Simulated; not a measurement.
`[CH3][In]([NH2])[OH]` + HBr → `[CH3][In]([NH2])[Br]` + H₂O at 500 K and 1 bar (ligand exchange at the In–O bond).

Calculated with an electronic-structure code (gas phase, PBE0-D4/def2-TZVP geometries, no zero-point term in ΔE). CBS: MP2 limit from def2 TZ/QZ plus the TZ coupled-cluster correction, frozen cores. This one scheme is used for every species. Elements past krypton have def2 core potentials. For Br, In outer-core shells are correlated without core-valence functions, which leaves a few kJ/mol of doubt a bond. Scalar relativity is left out up to krypton. One conformer a species, not always the lowest.

```csv
species,CCSD(T)/CBS energy (Eh),H − E (kJ/mol),S (J/(mol·K))
`[CH3][In]([NH2])[OH]`,-361.38627,242.4,444.2
HBr,-2573.91920,30.5,213.7
`[CH3][In]([NH2])[Br]`,-2858.97077,208.4,445.9
H₂O,-76.37941,73.2,206.3
```

H − E and S are ideal-gas, rigid-rotor, harmonic terms from PBE0-D4/def2-TZVP, for one conformer and one mirror image of each species. 1 Eh = 2625.50 kJ/mol, R = 8.31446 J/(mol·K).

Q: By hand: ΔE, ΔH, ΔS and ΔG.

A: ΔE = (-2858.97077) + (-76.37941) − (-361.38627) − (-2573.91920) = -0.04471 Eh = -117.4 kJ/mol. Δ(H − E) = 208.4 + 73.2 − 242.4 − 30.5 = 8.7, so ΔH = -108.7 kJ/mol. ΔS = 445.9 + 206.3 − 444.2 − 213.7 = -5.7 J/(mol·K). ΔG = -108.7 − 500 × (-5.7)/1000 = -105.9 kJ/mol.

Q: By hand: the equilibrium constant, and the temperature at which ΔG would vanish if ΔH and ΔS stayed fixed.

A: log₁₀ K = −ΔG/(RT ln 10) = 11.1. ΔG = 0 at ΔH/ΔS = 19070 K, far beyond where these terms or the molecules hold.

The number of gas molecules stays the same, so ΔS is small and ΔH decides. A doubt of 5 kJ/mol in ΔE shifts log₁₀ K by 0.5 here. Other conformers and mirror images would add mixing entropy, several J/(mol·K) or more a flexible species. Modes under 60 cm⁻¹, often nearly free rotors, make the harmonic entropy too high. These are equilibria of isolated gas molecules and say nothing of rates. Largest T1 diagnostic: 0.015 (customary marks: 0.02 for closed shells, 0.045 for open ones).

Wall times of runs on species here (2 to 10 atoms): PBE0-D4/def2-TZVP relaxation (4 runs), 0.8 to 66 s each; PBE0-D4/def2-TZVP vibrational analysis (4 runs), 0.8 to 89 s each. They ran on 2 to 4 threads of various AMD EPYC, Arm Neoverse and Intel Xeon processors (where recorded). Some hosts were shared, so the times are rough. The program was a development build.
